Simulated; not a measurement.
Two isomers of CH7N3Si: A = `N=C[SiH](N)N`, B = `N[SiH]1NCN1`.

Gas-phase electronic energies from the program, PBE0-D4/def2-TZVP geometries. CCSD(T)/CBS adds triple-zeta CCSD(T) − MP2 to the extrapolated MP2 energy (def2 sets, frozen cores). Functionals use def2-TZVPP. B3LYP here is the variant with VWN-RPA as its local correlation; programs differ in this. Each species was taken in one conformer, which may not be the lowest.

Which is lower in electronic energy at CCSD(T)/CBS, and by how much? (Estimate.)

The program gave: B, by 30.5 kJ/mol.

Give E(B) − E(A) in kJ/mol with PBE0-D4, B3LYP, r2SCAN-D4, PBE-D4, ωB97M-V, MP2/def2-TZVPP, B3LYP-D4. (An estimate is asked.)

Computed: PBE0-D4 -45.4, B3LYP -21.6, r2SCAN-D4 -35.4, PBE-D4 -34.0, ωB97M-V -35.1, MP2/def2-TZVPP -40.2, B3LYP-D4 -22.5. None reverses the order clearly.

Largest T1 diagnostic: 0.011.

In def2-TZVPP, CCSD(T) changes the Hartree–Fock value by −4.8 kJ/mol (the triples alone add +2.0 kJ/mol) and MP2 changes it by −16.3 kJ/mol. From PBE to PBE0 (25 % exact exchange), in def2-TZVPP and without D4, E(B) − E(A) moves by −11.6 kJ/mol.

Wall times of runs on species here (12 atoms): PBE-D4/def2-TZVPP single point (2 runs), 2.7 to 3.1 s each; CCSD(T)/def2-TZVPP single point (2 runs), 3.1 to 3.6 min each. They ran on 4 threads of Arm Neoverse V1. The hosts were shared, so the times are rough. The program was a development build.
